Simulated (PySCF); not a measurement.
At⁻ (astatine, charge -1) across methods

[Rn], closed-shell 1S. All numbers are calculated (PySCF 2.14, a scalar-relativistic core potential, in def2-QZVPPD with the def2 core potential (60 electrons) (8s7p5d4f1g, 91 functions)).

| method | E (hartree) | mean ε 5d (eV) | mean ε 6s (eV) | mean ε 6p (eV) | Σ⟨r²⟩ (bohr²) | ⟨S²⟩ |
| --- | --- | --- | --- | --- | --- | --- |
| B3LYP | -262.6768 | -34.153 | -13.520 | -0.794 | 89.31 | 0.000 |
| B97-3 | -262.6237 | -34.803 | -13.936 | -0.968 | 88.38 | 0.000 |
| HSE06 | -262.5891 | -34.290 | -13.411 | -0.592 | 88.59 | 0.000 |
| PBE | -262.6032 | -31.984 | -12.054 | -0.049 | 89.93 | 0.000 |
| CAM-B3LYP | -262.5762 | -35.951 | -15.495 | -2.135 | 88.39 | 0.000 |
| LDA | -262.2781 | -31.907 | -12.326 | -0.190 | 89.48 | 0.000 |
| UHF | -261.43909 | -41.998 | -18.442 | -3.164 | 88.05 | 0.000 |
| PBE0 | -262.5918 | -34.644 | -13.849 | -0.979 | 88.29 | 0.000 |
| r2SCAN | -262.7003 | -32.922 | -12.539 | -0.247 | 88.22 | 0.000 |

Energies and moments cover only the electrons outside the core potential. Spin-orbit coupling, which splits the p, d and f shells strongly at this Z, is absent.
